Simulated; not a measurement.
Reactions of `OBBS`.

Computed with an electronic-structure code on PBE0-D4/def2-TZVP structures; ΔE is electronic, products minus reactants. CBS: MP2 limit from def2 TZ/QZ plus the TZ coupled-cluster correction, frozen cores. This one scheme is used for every species. Functionals use def2-TZVPP. B3LYP here is the variant with VWN-RPA as its local correlation; programs differ in this. Each species was taken in one conformer, which may not be the lowest.

```
                         reaction  HF/CBS(def2) (eV)  B3LYP-D4 (eV)
`OBBS` + `CBCF` → `FBS` + `CBCBO`              -2.69          -2.66
        `OBBS` + H₂ → `BBO` + H₂S               0.51           0.86
     `OBBS` + HCl → `SBCl` + `BO`              -1.13          -1.06
      `OBBS` + H₂O → `OBS` + `BO`              -1.61          -1.46
`OBBS` + SiH₄ → `OBB[SiH3]` + H₂S               1.12           1.15
      `OBBS` + H₂S → `SBS` + `BO`              -0.96          -0.98
```

Q: Give the CCSD(T)/CBS values in the same order. (An estimate is asked.)

A: Computed: -2.76, 0.86, -1.06, -1.41, 1.15, -0.98 eV.

Largest T1 diagnostic: 0.016, for `OBBS`.

Wall-clock times of runs on species here (2 to 13 atoms): PBE0-D4/def2-TZVPP single point (15 runs), 0.05 to 3.1 s each on 2 to 4 threads; PBE0-D4/def2-TZVP vibrational analysis (14 runs), 0.15 s to 2.2 min each on 2 threads. They ran on various Arm Neoverse and Intel Xeon processors (where recorded). Some hosts were shared, and the program was a development build.
